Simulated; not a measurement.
# F2GaH2PSi: structure from calculated spectroscopic constants

These gas-phase data were calculated for one isomer of F2GaH2PSi at PBE0-D3(BJ)/def2-SVP (harmonic, unscaled wavenumbers; equilibrium rotational constants with average atomic masses):

```
rotational constants            : 3.248, 1.222, 0.9863 GHz
all wavenumbers above 1500 cm⁻¹ : 2350, 2285
dipole moment                   : 2.33 D (PBE0/def2-TZVPD)
```

Candidates:

(1) `F[SiH](F)[PH][Ga]`, a singlet
(2) `F[Si](F)=[P][GaH2]`, a singlet

Problem. Assign the data to one candidate and say why.

Solution. Candidate (1). The band at 2350 cm⁻¹ lies where the Si–H stretch is expected; (2) has no mode between 2000 and 2380 cm⁻¹.

The same quantities for all candidates:

```tsv
	rotational constants (GHz)	wavenumbers above 1500 cm⁻¹	dipole (D)	E above the lowest, PBE0-D3(BJ)/def2-SVP (kcal/mol)
(1)	3.248, 1.222, 0.9863	2350, 2285	2.33	0.0
(2)	4.249, 1.051, 0.8427	1996, 1986	0.61	28.5
```

Each candidate is one conformer. Programs: an electronic-structure code.

Cost: 6 timed runs behind this (inputs of 7 atoms) needed 6.9 to 56 s of wall time each (median 15 s), on 2 threads of Intel Xeon 6975P-C (Granite Rapids). The hosts were shared with other jobs. The program was a development build.
